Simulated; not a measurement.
The numbers below are computed, except where a source is named.
All-electron atom: Ac III in [Xe] 4f14 5d10 6s1 6p6 7s2 (not the ground configuration).

Level of theory: scalar-relativistic Kohn-Sham, r2SCAN, spin-unpolarised, spherical densities, finite nucleus; meta-GGA in the generalised Kohn-Sham scheme; Fermi nuclear charge, rms radius 5.6697 fm (a radial shooting solver on a logarithmic mesh with Libxc functionals).

Energy parts (eV):
total: -699124.63
kinetic: 810745.84
electron-nucleus: -1758141.46
Hartree: 260364.33
exchange-correlation: -12093.33

Orbitals (lengths in bohr, moments of r in powers of bohr; r(max) is where P^2 peaks):
orbital,occ.,eigenvalue (eV),r(max),<1/r>
1s,2,-107134.8,0.008616,115.7
2s,2,-19830.76,0.05078,27.27
2p,6,-16662.03,0.04302,23.16
3s,2,-4975.076,0.1434,10.09
3p,6,-4084.217,0.1454,8.917
3d,10,-3267.889,0.1188,8.295
4s,2,-1260.196,0.3203,4.380
4p,6,-967.6764,0.3406,3.888
4d,10,-657.5972,0.3444,3.508
4f,14,-324.5819,0.3027,3.153
5s,2,-287.4312,0.6750,1.934
5p,6,-199.2371,0.7483,1.677
5d,10,-102.0083,0.8549,1.377
6s,1,-60.1126,1.457,0.8304
6p,6,-38.2651,1.716,0.6788
7s,2,-16.2229,3.320,0.3563

The highest occupied level is 7s at -16.223 eV. The electron density at the nucleus is 5.307e+06 e/bohr^3 (large components only).

Timing: the calculation behind this took 0.13 s on one thread (processor not recorded).
